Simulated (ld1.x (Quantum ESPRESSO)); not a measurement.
# Logarithmic derivatives: Am (Z = 95), PAW

| Item | Value |
| --- | --- |
| Element | Am (Z = 95) |
| Generator | ld1.x (Quantum ESPRESSO) 7.5 |
| Type | PAW |
| Functional | LDA (PZ) |
| Relativity | non-relativistic |
| Frozen core | [Xe] 4f14 5d10 6s2 |
| Valence charge | 15 |
| Reference configuration | 5f6 6p6 6d0 7s0 7p0 (charge +3) |
| Partial waves | 7s (bound, empty): rcut 2.95, rcutus 3.45 bohr; 7s channel at -0.65 Ry: rcut 2.95, rcutus 3.45 bohr; 6p (bound): rcut 2.30, rcutus 2.65 bohr; 7p (bound, empty): rcut 2.30, rcutus 2.65 bohr; 6d (bound, empty): rcut 2.25, rcutus 3.05 bohr; 6d channel at -0.65 Ry: rcut 2.25, rcutus 3.05 bohr; 5f (bound): rcut 1.40, rcutus 1.75 bohr; 5f channel at 0.7 Ry: rcut 1.40, rcutus 1.75 bohr |
| Local potential | all-electron potential smoothed inside 1.75 bohr (lloc = -1) |
| Core correction | Bessel-smoothed model core inside 1.20 bohr |
| Augmentation charge | BESSEL, radius 1.35 bohr |

The phase is arctan(r·u′/u) with u = r·R(r), unwrapped; energies in Ry, scanned from -5 to 5 Ry. A pole is an energy at which the radial function vanishes at the test radius. The pseudo phase is shifted by a multiple of π to meet the all-electron one at the reference energy, and phase errors are pseudo minus all-electron; the curves can meet again beyond the range given. Levels narrower than the energy grid can be missing from the lists of poles. n/a: not evaluated, since a narrow level or a reset projector energy made the automatic matching unsafe.

Problem. For each channel, where are the poles, and over which energies does the pseudopotential scatter like the atom?

Solution.

```json
{"channel": "s", "radius (bohr)": "3.77", "reference energy (Ry)": "-1.46", "poles, all-electron": "-4.50, -0.41, 4.55", "poles, pseudo": "-0.41, 3.94", "unbroken range about the reference energy with phases within 0.05 rad": "-4.5 to 1.6", "phase error 1 Ry above the reference energy (rad)": "+0.000"}
{"channel": "p", "radius (bohr)": "3.77", "reference energy (Ry)": "-1.16", "poles, all-electron": "-3.37, 0.32", "poles, pseudo": "-3.37, 0.30, 3.87", "unbroken range about the reference energy with phases within 0.05 rad": "below 1.6", "phase error 1 Ry above the reference energy (rad)": "-0.002"}
{"channel": "d", "radius (bohr)": "3.77", "reference energy (Ry)": "-1.78", "poles, all-electron": "-1.59, 1.84", "poles, pseudo": "-1.59, 1.65", "unbroken range about the reference energy with phases within 0.05 rad": "below 2.3", "phase error 1 Ry above the reference energy (rad)": "-0.000"}
{"channel": "f", "radius (bohr)": "3.77", "reference energy (Ry)": "-2.69", "poles, all-electron": "0.46, 4.36", "poles, pseudo": "0.46, 4.44", "unbroken range about the reference energy with phases within 0.05 rad": "n/a", "phase error 1 Ry above the reference energy (rad)": "n/a"}
```

Note: ghost state, extra bound levels that the all-electron valence spectrum of the same l lacks: s at -165.2 eV (p, d not tested). A true bound ghost makes a file unfit for plane-wave use. Its overlap operator is not positive definite in a basis up to 400 Ry (lowest eigenvalue p -0.0009, d -0.15), so the file is unfit for use: the generalised eigenproblem breaks down once the basis is large enough, and its test numbers describe a broken file.

Phases in the p channel:

| E (Ry) | all-electron | pseudo |
| --- | --- | --- |
| -5.00 | 1.421 | 1.421 |
| -4.74 | 1.414 | 1.414 |
| -4.48 | 1.405 | 1.405 |
| -4.22 | 1.394 | 1.394 |
| -3.96 | 1.378 | 1.378 |
| -3.70 | 1.346 | 1.346 |
| -3.44 | 0.573 | 0.572 |
| -3.18 | -1.729 | -1.729 |
| -2.92 | -1.773 | -1.773 |
| -2.66 | -1.805 | -1.805 |
| -2.40 | -1.842 | -1.842 |
| -2.14 | -1.894 | -1.894 |
| -1.88 | -1.976 | -1.976 |
| -1.62 | -2.130 | -2.130 |
| -1.36 | -2.512 | -2.513 |
| -1.10 | -3.477 | -3.477 |
| -0.84 | -4.198 | -4.198 |
| -0.58 | -4.457 | -4.458 |
| -0.32 | -4.576 | -4.577 |
| -0.06 | -4.646 | -4.648 |
| 0.20 | -4.694 | -4.697 |
| 0.46 | -4.732 | -4.737 |
| 0.72 | -4.766 | -4.772 |
| 0.98 | -4.798 | -4.809 |
| 1.24 | -4.834 | -4.853 |
| 1.50 | -4.878 | -4.914 |
| 1.76 | -4.938 | -5.021 |
| 2.02 | -5.037 | -5.292 |
| 2.28 | -5.241 | -6.403 |
| 2.54 | -5.835 | -7.386 |
| 2.80 | -6.947 | -7.626 |
| 3.06 | -7.416 | -7.724 |
| 3.32 | -7.587 | -7.780 |
| 3.58 | -7.672 | -7.819 |
| 3.84 | -7.724 | -7.851 |
| 4.10 | -7.759 | -7.879 |
| 4.36 | -7.785 | -7.908 |
| 4.62 | -7.806 | -7.940 |
| 4.88 | -7.823 | -7.982 |

The phases are scanned on a grid, which can step over a narrow ghost, so a range of agreement may be shorter than given.

Timing: the run behind this took 2.3 s on one thread (processor not recorded).
